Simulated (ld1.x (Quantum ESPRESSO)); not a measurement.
Building the PAW potential for arsenic (PBE, fully relativistic).

ld1.x (Quantum ESPRESSO) 7.5 was run on this input:

```
&input
   title='As', zed=33., rel=2, dft='PBE', iswitch=3,
   config='[Ar] 3d10 4s2 4p0', rel_dist='average',
   nld=3, rlderiv=1.75, eminld=-5.0, emaxld=5.0, deld=0.02
 /
 &inputp
   pseudotype=3, lpaw=.true., tm=.true., lloc=-1, rcloc=1.25,
   nlcc=.true., new_core_ps=.true., rcore=1.15,
   which_augfun='BESSEL', rmatch_augfun=1.10,
   file_pseudopw='As.UPF', file_wfcaegen='ae.wfc', file_wfcncgen='nc.wfc', file_beta='beta', file_chi='chi', file_wfcusgen='us.wfc'
 /
4
4S  1  0   2.00   0.00  1.45  1.60  0.0
4S  1  0   0.00  -1.90  1.45  1.60  0.0
4P  2  1   0.00   0.00  1.20  1.35  0.0
4P  2  1   0.00   2.65  1.20  1.35  0.0
 &test
   configts(1)='4s2 4p0'
 /
```

Command:

```bash
ld1.x < As.in > As.out
```

Resulting log (shortened: banner, matrices, multipoles, cross overlaps and the repeated all-electron block are left out):

```
[... start of the log left out ...]
      Matching radius rcloc =   1.2500

      Local pseudo, rcloc= 1.257 Estimated cut-off energy=    14.68 Ry

      Computing core charge for nlcc:

       r > 1.15 : true rho core
      Core charge pseudized with two Bessel functions
      Integrated core pseudo-charge :  12.31

     Fully relativistic calculation: |psi|^2

     Wfc 4S LC norm =  0.99989723 SC norm =  0.00009609 missing  0.00000668
     Speed at rcutus      1.113 a.u.,  v/c =  0.008121,  (v/c)^2 =  0.00006595

     Wfc 4P LC norm =  0.99992045 SC norm =  0.00007877 missing  0.00000078
     Speed at rcutus      1.355 a.u.,  v/c =  0.009889,  (v/c)^2 =  0.00009779

     Wfc 4P LC norm =  0.99992199 SC norm =  0.00006596 missing  0.00001206
     Speed at rcutus      1.330 a.u.,  v/c =  0.009707,  (v/c)^2 =  0.00009422
      Wfc-us  4S rcutus= 1.614  Estimated cut-off energy=    17.43 Ry
      Wfc-us  4S rcutus= 1.614  Estimated cut-off energy=    19.74 Ry
      Wfc-us  4P rcutus= 1.355  Estimated cut-off energy=    38.19 Ry
      Wfc-us  4P rcutus= 1.355  Estimated cut-off energy=    38.00 Ry
      Wfc-us  4P rcutus= 1.355  Estimated cut-off energy=    45.43 Ry
      Wfc-us  4P rcutus= 1.355  Estimated cut-off energy=    45.00 Ry

     Required augmentation: BESSEL   radius:    1.100000
     Suggested rho cutoff for augmentation:  44.30 Ry

 %%%%%%%%%%%%%%%%%%%%%%%%%%%%%%%%%%%%%%%%%%%%%%%%%%%%%%%%%%%%%%%%%%%%%%%%%%%%%%
     Error in routine new_paw_hamiltonian (1):
     negative rho
 %%%%%%%%%%%%%%%%%%%%%%%%%%%%%%%%%%%%%%%%%%%%%%%%%%%%%%%%%%%%%%%%%%%%%%%%%%%%%%

     stopping ...
```

The run stopped because the spherical valence density built from the smooth waves and the augmentation charge turned negative at some radius.

The run took about 0.16 s on one core of a shared server CPU.
